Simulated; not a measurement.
H3O3Sn, doublet, at a GFN2-xTB geometry (such geometries of metal compounds can be far from the true shape) (the spin is typed, not shown lowest) (core potentials on Sn); BLYP/def2-SV(P).

Starting point, a job that works:

The input:
Input:
```yaml
crystal:
  periodic: [false, false, false]
  atoms:
    - {symbol: Sn, position_ang: [0.11508878, 0.22305898, 0.15472439]}
    - {symbol: O, position_ang: [1.39548068, -0.46495238, -1.35804668]}
    - {symbol: H, position_ang: [1.93957294, -1.21832676, -1.12862537]}
    - {symbol: O, position_ang: [-0.32357472, -1.45045230, 1.34138934]}
    - {symbol: H, position_ang: [-1.22714932, -1.51260070, 1.65112149]}
    - {symbol: O, position_ang: [-1.68043063, 0.73599431, -0.80143814]}
    - {symbol: H, position_ang: [-1.59866504, 1.01326116, -1.71395169]}
basis:
  gaussian:
    orbitals: def2-SV_P_.json
hamiltonian:
  xc: blyp
magnetization: {spin_polarized: true, initial_magnetization: 1}
```
The basis file holds def2-SV(P) in the JSON format of the Basis Set Exchange.

It converges to -441.49266 Eh.

Edit:
```diff
   xc: blyp
-magnetization: {spin_polarized: true, initial_magnetization: 1}
+magnetization: {spin_polarized: true, initial_magnetization: 2}
```

### Question
What does the program do after this edit?

### Answer
initial_magnetization was given the multiplicity, not the unpaired electrons. The program stops before any SCF cycle: `Error: a molecule whose nuclei and cores have a total charge of 49 cannot have a net charge of 0 together with 2 unpaired electrons`.

Edit:
Input:
```diff
   gaussian:
-    orbitals: def2-SV_P_.json
+  orbitals: def2-SV_P_.json
 hamiltonian:
```

### Question
What happens when this is run?

### Answer
The block under gaussian lost its indent. The program stops before any SCF cycle: `Error: YAML parse error: error: line 12 column 11: 'gaussian:' is empty; name the basis at 'orbitals', or remove the key`.

Edit:
```diff
 crystal:
-  periodic: [false, false, false]
+  periodic: [true, true, true]
   atoms:
```

### Question
Predict the outcome of the edited job.

### Answer
periodic was left true beside a Gaussian basis. The program stops before any SCF cycle: `Error: YAML parse error: error: line 2 column 3: crystal: missing field 'lattice' (a structure is typed as 'lattice' and 'atoms', a molecule's as 'atoms' in Å alone, or read from a run's directory, 'checkpoint')`.

Edit:
```diff
 magnetization: {spin_polarized: true, initial_magnetization: 1}
+scf: {max_iter: 200}
```

### Question
Predict the outcome of the edited job.

### Answer
A plane-wave key was typed in a Gaussian-basis run. The program stops before any SCF cycle: `Error: invalid value for 'basis.gaussian': such a run doesn't read scf.max_iter; remove what it names`.

Edit:
Input:
```diff
 hamiltonian:
-  xc: blyp
+  xc: byp
 magnetization: {spin_polarized: true, initial_magnetization: 1}
```

### Question
What happens when this is run?

### Answer
The functional is misspelt as byp. The program stops before any SCF cycle: `Error: YAML parse error: error: line 15 column 7: hamiltonian.xc: unknown variant 'byp', expected one of 'lda', 'lda-pw', 'pw92', 'pbe', 'pbesol', 'rpbe', 'revpbe', 'blyp', 'pbe0', 'revpbe0', 'b3lyp', 'b3lyp5', 'hse06', 'wpbeh', 'hiss', 'lc_wpbe', 'cam_b3lyp',`.
